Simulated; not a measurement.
Program: an electronic-structure code.

The input (input.yaml):

```yaml
crystal:
  lattice:
    - [10.04, 0.0, 0.0]
    - [-5.02, 8.694895, 0.0]
    - [0.0, 0.0, 11.0]
  atoms:
    - { symbol: B, position: [-3.297e-05, -5.111e-05, 0.0884523] }
    - { symbol: "N", position: [0.1665819, 0.08330459, 0.08848009] }
    - { symbol: B, position: [2.889e-05, 0.24992376, 0.08779939] }
    - { symbol: "N", position: [0.16658862, 0.33329931, 0.08811155] }
    - { symbol: B, position: [2.779e-05, 0.50016471, 0.08780648] }
    - { symbol: "N", position: [0.16658806, 0.58334584, 0.08811172] }
    - { symbol: B, position: [-3.456e-05, 0.75007098, 0.08845589] }
    - { symbol: "N", position: [0.16658189, 0.83333369, 0.08847321] }
    - { symbol: B, position: [0.24984839, -4.78e-05, 0.08845847] }
    - { symbol: "N", position: [0.41655721, 0.08330673, 0.08816733] }
    - { symbol: B, position: [0.24991147, 0.24995698, 0.08826881] }
    - { symbol: "N", position: [0.41657186, 0.33329901, 0.0881607] }
    - { symbol: B, position: [0.24993114, 0.49999439, 0.08816774] }
    - { symbol: "N", position: [0.41659091, 0.58332396, 0.08822755] }
    - { symbol: B, position: [0.24990923, 0.75000985, 0.08825828] }
    - { symbol: "N", position: [0.41657061, 0.83332855, 0.08813513] }
    - { symbol: B, position: [0.4997558, -0.0001079, 0.08784251] }
    - { symbol: "N", position: [0.66657965, 0.08330449, 0.087212] }
    - { symbol: B, position: [0.49976335, 0.24992455, 0.08787373] }
    - { symbol: "N", position: [0.66658107, 0.33333249, 0.08726192] }
    - { symbol: B, position: [0.49992211, 0.49999224, 0.08819846] }
    - { symbol: "N", position: [0.66661578, 0.58334347, 0.08816057] }
    - { symbol: B, position: [0.49992108, 0.74998546, 0.08818222] }
    - { symbol: "N", position: [0.66661565, 0.83332746, 0.08813485] }
    - { symbol: B, position: [0.74998692, -0.00011018, 0.08782876] }
    - { symbol: "N", position: [0.9166082, 0.0833075, 0.08813898] }
    - { symbol: B, position: [0.74991287, 0.2499899, 0.08691476] }
    - { symbol: "N", position: [0.91661099, 0.33333486, 0.08716689] }
    - { symbol: B, position: [0.74998676, 0.50014914, 0.08786712] }
    - { symbol: "N", position: [0.91660861, 0.58335775, 0.08815437] }
    - { symbol: B, position: [0.74995726, 0.7500052, 0.08827873] }
    - { symbol: "N", position: [0.91661093, 0.83333364, 0.08848664] }
    - { symbol: Ca, position: [0.75635341, 0.25009236, 0.42458135] }
basis:
  ecutwfc: 420.0
kpoints:
  mp_grid: { grid: [2, 2, 1] }
hamiltonian:
  xc: pbesol
scf:
  occupations: { method: fermi_dirac, width: 0.02 }
  lower_state_search: "off"
  max_iter: 66
neb:
  images: 6
  f_tol: 0.05
  max_iterations: 8
  order_check: false
  climbing: immediate
  final_atoms:
    - { symbol: Ca, position: [1.00635341, 0.25009236, 0.42458135] }
    - { symbol: "N", position: [0.91661565, 0.83332746, 0.08813485] }
    - { symbol: B, position: [0.74992108, 0.74998546, 0.08818222] }
    - { symbol: "N", position: [0.91661578, 0.58334347, 0.08816057] }
    - { symbol: B, position: [0.74992211, 0.49999224, 0.08819846] }
    - { symbol: "N", position: [0.91658107, 0.33333249, 0.08726192] }
    - { symbol: B, position: [0.74976335, 0.24992455, 0.08787373] }
    - { symbol: "N", position: [0.91657965, 0.08330449, 0.087212] }
    - { symbol: B, position: [0.7497558, -0.0001079, 0.08784251] }
    - { symbol: "N", position: [0.66657061, 0.83332855, 0.08813513] }
    - { symbol: B, position: [0.49990923, 0.75000985, 0.08825828] }
    - { symbol: "N", position: [0.66659091, 0.58332396, 0.08822755] }
    - { symbol: B, position: [0.49993114, 0.49999439, 0.08816774] }
    - { symbol: "N", position: [0.66657186, 0.33329901, 0.0881607] }
    - { symbol: B, position: [0.49991147, 0.24995698, 0.08826881] }
    - { symbol: "N", position: [0.66655721, 0.08330673, 0.08816733] }
    - { symbol: B, position: [0.49984839, -4.78e-05, 0.08845847] }
    - { symbol: "N", position: [0.41658189, 0.83333369, 0.08847321] }
    - { symbol: B, position: [0.24996544, 0.75007098, 0.08845589] }
    - { symbol: "N", position: [0.41658806, 0.58334584, 0.08811172] }
    - { symbol: B, position: [0.25002779, 0.50016471, 0.08780648] }
    - { symbol: "N", position: [0.41658862, 0.33329931, 0.08811155] }
    - { symbol: B, position: [0.25002889, 0.24992376, 0.08779939] }
    - { symbol: "N", position: [0.4165819, 0.08330459, 0.08848009] }
    - { symbol: B, position: [0.24996703, -5.111e-05, 0.0884523] }
    - { symbol: "N", position: [0.16661093, 0.83333364, 0.08848664] }
    - { symbol: B, position: [-4.274e-05, 0.7500052, 0.08827873] }
    - { symbol: "N", position: [0.16660861, 0.58335775, 0.08815437] }
    - { symbol: B, position: [-1.324e-05, 0.50014914, 0.08786712] }
    - { symbol: "N", position: [0.16661099, 0.33333486, 0.08716689] }
    - { symbol: B, position: [-8.713e-05, 0.2499899, 0.08691476] }
    - { symbol: "N", position: [0.1666082, 0.0833075, 0.08813898] }
    - { symbol: B, position: [-1.308e-05, -0.00011018, 0.08782876] }
```

Command:

```bash
$ dft run input.yaml --threads 2 --pin off --max-ram 5120MiB --backend cpu --events-out ev --progress --plain --runs-dir out
```

**Question.** What does the program answer?

**Answer.** The input was rejected before any iteration.

```
Error: 2 input errors — fix all and re-run
  1. invalid value for `neb.final_atoms`: atom 0 is Ca but atom 0 of crystal.atoms is B — the final endpoint must list the same atoms in the same order
  2. invalid value for `neb.final_atoms`: atom 32 is B but atom 32 of crystal.atoms is Ca — the final endpoint must list the same atoms in the same order
```

Run time: the PBEsol path search behind this (33 atoms in its input) lasted 0.02 s of wall time on 2 threads of Arm Neoverse V2. The host was shared with other jobs. The program was a development build.
